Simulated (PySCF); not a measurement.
**Two-component Hartree-Fock for Pu⁹¹⁺ (plutonium, charge +91)**

Start: [He] 2s1; 2s1/2 filled at m_j = +1/2. Calculated with PySCF 2.14 in an even-tempered Gaussian basis (16 s from 96 bohr⁻², ratio 2.4; 13 p from 120 bohr⁻², ratio 2.4; 5 d from 380 bohr⁻², ratio 2.6; 4 f from 580 bohr⁻², ratio 2.6): generalised Hartree-Fock with the X2C-1e Hamiltonian and a Gaussian nucleus; one run each with spin-orbit coupling (SO) switched off, then screened by Boettger's factors.

| spinor shell | electrons | ε, spin-free (eV) | ε, screened SO (eV) | weight of nominal j (screened SO) | rms radius, screened SO (bohr) |
| --- | --- | --- | --- | --- | --- |
| 1s1/2 | 2 | -136088.7 | -136088.7 | 1.000 | 0.0147 |
| 2s1/2 | 1 | -34688.6 | -34688.6 | 1.000 | 0.0575 |

```json
{"quantity": "E (hartree)", "spin-free": "-11405.79264", "screened SO": "-11405.79264"}
{"quantity": "M_J", "spin-free": "1/2", "screened SO": "1/2"}
{"quantity": "⟨J²⟩", "spin-free": "0.750", "screened SO": "0.750"}
{"quantity": "⟨L²⟩", "spin-free": "0.000", "screened SO": "0.000"}
{"quantity": "⟨S²⟩", "spin-free": "0.750", "screened SO": "0.750"}
```

Each row is a mean over spinors that exchange with the open shell spreads.

Breit and QED terms are absent; they matter most for the inner s and p1/2 levels.

Densities and radii are taken from the X2C orbitals without a picture-change correction, which distorts them close to the nucleus.

Without spin-orbit coupling the j labels of p, d and f shells carry no meaning; the spin-free column gives the mean over the occupied spinors of each nl shell.
